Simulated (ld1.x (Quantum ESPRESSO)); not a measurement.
## Np: PAW pseudisation with LDA (PZ), scalar-relativistic reference atom.

The input file (ld1.x (Quantum ESPRESSO) 7.5):

```
&input
   title='Np', zed=93., rel=1, dft='PZ', iswitch=3,
   config='[Rn] 5f4 6d1 7s1 7p0',
   nld=4, rlderiv=4.65, eminld=-6.0, emaxld=5.0, deld=0.02
 /
 &inputp
   pseudotype=3, lpaw=.true., tm=.true., lloc=-2, rcloc=4.10,
   nlcc=.true., new_core_ps=.true., rcore=0.40,
   which_augfun='BESSEL', rmatch_augfun=0.35,
   file_pseudopw='Np.UPF', file_wfcaegen='ae.wfc', file_wfcncgen='nc.wfc', file_beta='beta', file_chi='chi', file_wfcusgen='us.wfc'
 /
8
6S  1  0   2.00   0.00  1.80  2.25  0.0
7S  2  0   1.00   0.00  1.80  2.25  0.0
6P  2  1   6.00   0.00  3.05  3.65  0.0
7P  3  1   0.00   0.00  3.05  3.65  0.0
6D  3  2   1.00   0.00  3.55  4.30  0.0
6D  3  2   0.00   1.05  3.55  4.30  0.0
5F  4  3   4.00   0.00  0.45  0.45  0.0
5F  4  3   0.00  -0.20  0.45  0.45  0.0
 &test
   configts(1)='5f4 6s2 6p6 6d1 7s1 7p0'
 /
```

Command:

```bash
ld1.x < Np.in > Np.out
```

Output (shortened: banner, matrices, multipoles, cross overlaps and the repeated all-electron block are left out):

```
[... start of the log left out ...]
     s(5D/5D) =  1.000000  <r> =   0.8617  <r2> =    0.8431  r(max) =   0.7826
     s(4F/4F) =  1.000000  <r> =   0.3474  <r2> =    0.1411  r(max) =   0.2808
     s(6P/6P) =  1.000000  <r> =   1.7771  <r2> =    3.5551  r(max) =   1.5760
     s(5F/5F) =  1.000000  <r> =   1.3972  <r2> =    2.4279  r(max) =   1.0176
     s(6D/6D) =  1.000000  <r> =   2.9100  <r2> =    9.8517  r(max) =   2.3219
     s(7S/7S) =  1.000000  <r> =   3.6669  <r2> =   15.0318  r(max) =   3.2541
     s(7P/7P) =  1.000000  <r> =   4.8893  <r2> =   26.7519  r(max) =   4.3379

     ------------------------ End of All-electron run ------------------------

     --------------------- Generating PAW atomic setup --------------------

      Generating local potential from pseudized AE potential:
      Matching radius rcloc =   4.1000
      Enforcing V''(0)=0 (lloc=-2)

      Local pseudo, rcloc= 4.126 Estimated cut-off energy=     1.78 Ry

      Computing core charge for nlcc:

       r > 0.40 : true rho core
      Core charge pseudized with two Bessel functions
      Integrated core pseudo-charge :  65.61
      Wfc-us  6S rcutus= 2.265  Estimated cut-off energy=    10.86 Ry
      Wfc-us  7S rcutus= 2.265  Estimated cut-off energy=    21.74 Ry
      Wfc-us  6P rcutus= 3.642  Estimated cut-off energy=     6.82 Ry
      Wfc-us  7P rcutus= 3.642  Estimated cut-off energy=     5.33 Ry
      Wfc-us  6D rcutus= 4.338  Estimated cut-off energy=     6.34 Ry
      Wfc-us  6D rcutus= 4.338  Estimated cut-off energy=     6.63 Ry

 %%%%%%%%%%%%%%%%%%%%%%%%%%%%%%%%%%%%%%%%%%%%%%%%%%%%%%%%%%%%%%%%%%%%%%%%%%%%%%
     Error in routine invmat (7):
     error in DGETRF
 %%%%%%%%%%%%%%%%%%%%%%%%%%%%%%%%%%%%%%%%%%%%%%%%%%%%%%%%%%%%%%%%%%%%%%%%%%%%%%

     stopping ...
```

The run stopped because a PAW channel has rcut = rcutus, so it is not pseudised and its block of the matrix B = ⟨φ|χ⟩ is zero.

The run took about 0.13 s on one core of a shared server CPU.
